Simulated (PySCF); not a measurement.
**Removal energies of Cm⁷⁸⁺ from EOM-IP-GCCSD**

Reference: closed-shell Cm⁷⁸⁺, [Ar]; one electron is removed. Calculated with PySCF 2.14, two-component X2C-1e with screened spin-orbit coupling, an uncontracted even-tempered set (17 s from 11 bohr⁻², ratio 2.6; 15 p from 14 bohr⁻², ratio 2.6; 5 d from 15 bohr⁻², ratio 2.8; 3 f from 220 bohr⁻², ratio 2.8); frozen [Ne]; the 60 highest virtual spinors dropped; of the others 54 kept and the rest restored at second order. No Breit or QED terms. Binding energies in eV.

```tsv
level	Koopmans	second order	EOM-CCSD
3s1/2	12374.9	12361.3	12341.7
3p1/2	12044.6	12043.5	12043.3
3p3/2	10761.1	10762.6	10763.0
```

One-hole weights below 0.9, a sign of mixing with satellites: 3s1/2 (0.73).

For comparison, the ionisation energy of Cm⁷⁸⁺ is 10760 ± 120 eV (theoretical estimate listed by NIST; NIST Atomic Spectra Database, ionization energies).
